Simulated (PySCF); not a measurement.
MgAt at UHF-MP2

Computed with UHF-MP2; PySCF, scalar-relativistic core potentials, basis sets Mg def2-SVP, At def2-SVP with ECP60.

For MgAt, the state is ²Σ⁺ (doublet), unpaired electrons σ ↑. The bond length is 0.2714 nm, the harmonic wavenumber is 288 cm⁻¹ and the force constant is 1.05 mdyn/Å. The rotational constant Be is 0.1064 cm⁻¹. The anharmonicity ωexe is 0.826 cm⁻¹. The vibration–rotation constant αe is 0.000460 cm⁻¹. The well depth De to Mg + At is 2.04 eV. The dissociation energy D0 is 2.02 eV.

Correlated steps freeze 5 core orbitals. Correlated levels converge slowly with the basis: in double zeta they bind strong bonds too weakly, by up to about 1 eV, and carry superposition errors of some tenths. These are scalar-relativistic numbers at best; spin–orbit coupling would shift them, the dissociation energy most. The state is the lowest determinant that a PBE0 search found; another state may lie lower at other levels.
